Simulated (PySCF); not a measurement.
Choosing a molecule for a target property.

Each SMILES stands for a single optimised conformer of the isolated species (atoms past krypton carry core potentials, spin–orbit coupling is left out); the electronic structure was computed with PySCF and density fitting.

The conformers computed, where there is a choice (atom-mapped SMILES and torsion angles):
- `[F:1]/[CH:2]=[CH:3]/[O:4][CH2:5][F:6]`: C2–C3–O4–C5 1°, C3–O4–C5–F6 178°
- `[CH2:1]=[C:2]([CH3:3])[SiH2:4][C:5]#[C:6][GeH3:7]`: C1–C2–Si4–C5 1°
- `[O:1]=[CH:2][CH2:3][CH:4]([F:5])[F:6]`: O1–C2–C3–C4 136°, C2–C3–C4–F5 175°
- `[CH3:1][S:2](=[O:3])(=[O:4])[c:5]1[cH:6][n:7][cH:8][n:9][cH:10]1`: C1–S2–C5–C6 91°
- `[CH3:1][CH2:2][CH2:3][N:4]([SiH3:5])[SiH3:6]`: C1–C2–C3–N4 180°, C2–C3–N4–Si5 86°
- `[CH3:1][SiH2:2][SiH2:3][PH2:4]`: C1–Si2–Si3–P4 -57°, H–P4–Si3–Si2 -44°, H–P4–Si3–Si2 49°

(1) Wanted: dipole moment between 1 D and 3.6 D (CAM-B3LYP/def2-SVPD) and electronic spatial extent ⟨r²⟩ about the centre of nuclear charge above 1000 bohr² (CAM-B3LYP/def2-SVPD), at PBE0-D3(BJ)/def2-SVP geometries. Which candidate meets both?
A. `C=C(C)[SiH2]C#[C][GeH3]`
B. `c1(C#N)pcc(Cl)pc1`
C. `F/C=C/OCF`
D. `O=CCC(F)F`
E. `n1cc(S(=O)(=O)C)cnc1`

(2) Wanted: smallest rotational constant below 0.6 GHz (PBE0-D3(BJ)/def2-SVP) and lowest singlet excitation below 4.4 eV (TDDFT CAM-B3LYP/def2-SVPD), at PBE0-D3(BJ)/def2-SVP geometries. Which candidate meets both?
A. `F/C=C/OCF`
B. `N#Cc1cpc(Cl)cp1`
C. `O=CCC(F)F`
D. `CCCN([SiH3])[SiH3]`
E. `CS(=O)(=O)C1=CN=CN=C1`

(3) Wanted: static isotropic polarisability between 110 au and 125 au (CAM-B3LYP/def2-SVPD) and HOMO–LUMO gap below 9.2 eV (CAM-B3LYP/def2-SVPD), at PBE0-D3(BJ)/def2-SVP geometries. Which candidate meets both?
A. `N#Cc1cpc(Cl)cp1`
B. `O=CCC(F)F`
C. `C#[N]->[Ru+2]1234(<-[C-]#[O+])(<-[C-]#[O+])<-[cH]5[cH]->1[cH]->2[cH-]->3[cH]->45`
D. `C[SiH2][SiH2]P`
E. `CC([SiH2]C#[C][GeH3])=C`
F. `F/C=C/OCF`

(4) Wanted: HOMO energy below -9 eV (CAM-B3LYP/def2-SVPD) and vertical ionisation energy above 9.3 eV (ΔSCF CAM-B3LYP/def2-SVPD), at PBE0-D3(BJ)/def2-SVP geometries. Which candidate meets both?
A. `N#Cc1cpc(Cl)cp1`
B. `F/C=C/OCF`
C. `O=CCC(F)F`
D. `C[SiH2][SiH2]P`

## Answers

(1) B. Computed values:
| species | dipole moment | electronic spatial extent ⟨r²⟩ about the centre of nuclear charge |
| --- | --- | --- |
| C=C(C)[SiH2]C#[C][GeH3] | 0.63 D | 2730 bohr² |
| O=CCC(F)F | 0.82 D | 650 bohr² |
| F/C=C/OCF | 1.29 D | 747 bohr² |
| c1(C#N)pcc(Cl)pc1 | 3.18 D | 2028 bohr² |
| n1cc(S(=O)(=O)C)cnc1 | 3.94 D | 1572 bohr² |

(2) B. Computed values:
| species | smallest rotational constant | lowest singlet excitation |
| --- | --- | --- |
| N#Cc1cpc(Cl)cp1 | 0.486 GHz | 4.00 eV |
| CS(=O)(=O)C1=CN=CN=C1 | 0.739 GHz | 4.51 eV |
| CCCN([SiH3])[SiH3] | 0.987 GHz | 6.11 eV |
| F/C=C/OCF | 1.357 GHz | 6.57 eV |
| O=CCC(F)F | 1.660 GHz | 4.21 eV |

(3) C. Computed values:
| species | static isotropic polarisability | HOMO–LUMO gap |
| --- | --- | --- |
| O=CCC(F)F | 42.1 au | 9.32 eV |
| F/C=C/OCF | 44.1 au | 9.66 eV |
| C[SiH2][SiH2]P | 100.5 au | 9.15 eV |
| CC([SiH2]C#[C][GeH3])=C | 119.4 au | 9.53 eV |
| C#[N]->[Ru+2]1234(<-[C-]#[O+])(<-[C-]#[O+])<-[cH]5[cH]->1[cH]->2[cH-]->3[cH]->45 | 121.2 au | 8.54 eV |
| N#Cc1cpc(Cl)cp1 | 129.7 au | 6.42 eV |

(4) C. Computed values:
```
        species  HOMO energy  vertical ionisation energy
      O=CCC(F)F     -9.53 eV                    10.67 eV
N#Cc1cpc(Cl)cp1     -8.76 eV                     9.39 eV
      F/C=C/OCF     -8.50 eV                     9.57 eV
 C[SiH2][SiH2]P     -8.39 eV                     9.14 eV
```

Wall time of the runs with 10 to 19 atoms in the input: PBE0-D3(BJ)/def2-SVP geometry optimisation (5 runs), 28 s to 3.5 min each; TDDFT CAM-B3LYP/def2-SVPD (8 runs), 34 s to 3.3 min each. They ran on one thread of AMD EPYC 9R14 or Arm Neoverse V1 (where recorded). Each time covers all that its run computed. Some hosts were shared with other jobs.
